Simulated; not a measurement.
AlCl3 (SMILES [Cl][Al]([Cl])[Cl]), singlet, geometry from GFN2-xTB (such geometries of metal compounds can be far from the true shape).

The program was given this input:
Input:
```yaml
crystal:
  periodic: [false, false, false]
  atoms:
    - {symbol: Al, position_ang: [0.00007163, -0.00003268, -0.01168397]}
    - {symbol: Cl, position_ang: [0.01172470, 2.02980854, -0.00262734]}
    - {symbol: Cl, position_ang: [1.75194248, -1.02503148, 0.01658624]}
    - {symbol: Cl, position_ang: [-1.76372195, -1.00475207, -0.00502410]}
basis:
  gaussian:
    orbitals: def2-SVP
magnetization: {spin_polarized: false}
correlation: {method: ccsd_t, diis_vectors: 4}
```

Problem. What is the computed MP2 correlation energy (CCSD(T)/def2-SVP)?

Solution. -0.4469 Eh

Problem. What is the computed coupled-cluster correlation energy (without the perturbative part) (CCSD(T)/def2-SVP)?

Solution. -0.4837 Eh

Problem. Give the total energy at the level CCSD(T)/def2-SVP.

Solution. -1620.6251 Eh
